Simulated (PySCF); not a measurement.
Species: C4H4BF3.
SMILES: `F/C=C1/C[C@@H]1B(F)F`

Computed, not measured: TDDFT wB97X-D/def2-SVPD, vertical, gas phase, core orbitals frozen in the response in PySCF 2.14.0, density-fitted response routines. The structure is a single PBE0-D3(BJ)/def2-SVP conformer in the gas phase; no vibrational or solvent corrections. Torsions of this conformer, `[F:1]/[CH:2]=[C:3]1/[CH2:4][C@@H:5]1[B:6]([F:7])[F:8]`: C4–C5–B6–F7 -27°.

Computed states:

```tsv
state	E (eV)	f
S1	6.70	0.052
S2	7.26	0.323
S3	7.51	0.063
S4	7.69	0.0039
S5	7.91	0.0083
S6	7.94	0.0034
S7	8.28	0.021
S8	8.49	0.070
S9	8.74	0.176
S10	8.82	0.016
```

Each state is given a Gaussian of 0.3 eV full width at half maximum, with ε(max) = 2.175×10⁸ f / Δν̃ (Δν̃ the width in cm⁻¹). The width is an assumption, not a result. The curve ends short of the highest state used, and states not computed would add to its high-energy end.

Problem. Give the broadened spectrum and its maxima.

Solution. 
(λ (nm), ε (L mol⁻¹ cm⁻¹)): (150.8, 2512), (152.1, 1549), (153.5, 1059), (154.9, 1036), (156.2, 1152), (157.6, 1213), (158.9, 1325), (160.3, 1893), (161.7, 3264), (163.0, 5310), (164.4, 8357), (165.8, 12688), (167.1, 18243), (168.5, 24934), (169.8, 29289), (171.2, 29213), (172.6, 23949), (173.9, 16706), (175.3, 9465), (176.7, 4607), (178.0, 2369), (179.4, 1765), (180.7, 2230), (182.1, 3229), (183.5, 4190), (184.8, 4640), (186.2, 4449), (187.6, 3663), (188.9, 2683), (190.3, 1677), (191.6, 962), (193.0, 467), (194.4, 201), (195.7, 82), (197.1, 28), (198.5, 9)

Maxima: 185 nm (6.70 eV), ε about 4700, made up of S1 (100%); 170 nm (7.27 eV), ε about 30000, made up of S2 (97%) (ε in L mol⁻¹ cm⁻¹; maxima over ε = 5, shares over 10%). At its high-energy end, 8.22 eV, the curve is still rising (ε about 2500, from S7 and S8).

Problem. On this curve, what absorbance would a 10⁻³ mol/L sample give at 193 nm over a 1 cm path?

Solution. 193 nm is 6.424 eV, where ε is about 470 L mol⁻¹ cm⁻¹, so A = ε c l ≈ 0.47 (Beer–Lambert, with the gas-phase spectrum and the assumed width).

Problem. What would ε be at 7.27 eV, the highest of these maxima, with half the width (0.15 eV)?

Solution. About 57700 L mol⁻¹ cm⁻¹ against 30000, a factor of about 1.9; a lone state at its own centre would give exactly 2.

Problem. Coming from long wavelengths, where does ε first pass 100 L mol⁻¹ cm⁻¹?

Solution. At about 195 nm (6.34 eV), 0.35 eV below S1.

The vertical ionisation energy (ΔSCF) is 9.82 eV, 0.99 eV above S10.

Run time: the TDDFT wB97X-D/def2-SVPD run behind this (12 atoms in its input) took 98 s of wall time on one thread (processor not recorded).
